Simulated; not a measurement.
Reactions of FH5OSi2, SMILES `O[SiH2][SiH2]F`.

Gas-phase electronic energies from the program, PBE0-D4/def2-TZVP geometries. CCSD(T)/CBS is the MP2 limit (def2-TZVPP, def2-QZVPP) plus CCSD(T) − MP2 in def2-TZVPP, frozen cores. This one scheme is used for every species. Functionals use def2-TZVPP. For Ge, Se outer-core shells are correlated without core-valence functions, which leaves a few kJ/mol of doubt a bond. Scalar relativity is left out up to krypton. Each species was taken in one conformer, which may not be the lowest.

| reaction | CCSD(T)/CBS(def2) (eV) |
| --- | --- |
| `O[SiH2][SiH2]F` + silanol → `O[SiH2][SiH2]O[SiH3]` + H–F | ? |
| `O[SiH2][SiH2]F` + `[NH2][ZnH]` → `O[SiH2][NH][ZnH]` + `F[SiH3]` | -1.13 |
| `O[SiH2][SiH2]F` + `N=C(N)S` → `N=C(S)N[SiH2]F` + silanol | -0.91 |
| `O[SiH2][SiH2]F` + H₂O → `O[SiH2][SiH2]O` + H–F | 0.42 |
| `O[SiH2][SiH2]F` + `[OH][GeH2][SeH]` → `O[SiH2][SiH2][SeH]` + `[OH][GeH2][F]` | 0.45 |

Task: Fill in the missing values. (An estimate is asked.)

Result: the program gave: `O[SiH2][SiH2]F` + silanol → `O[SiH2][SiH2]O[SiH3]` + H–F: +0.20 eV.

Largest T1 diagnostic: 0.016, for `[NH2][ZnH]`.

Wall times of runs on species here (2 to 13 atoms): PBE0-D4/def2-TZVPP single point (14 runs), 0.15 to 5 s each; PBE0-D4/def2-TZVP vibrational analysis (10 runs), 0.8 s to 4 min each. They ran on 2 to 4 threads of various AMD EPYC, Arm Neoverse and Intel Xeon processors (where recorded). Some hosts were shared, so the times are rough. The program was a development build.
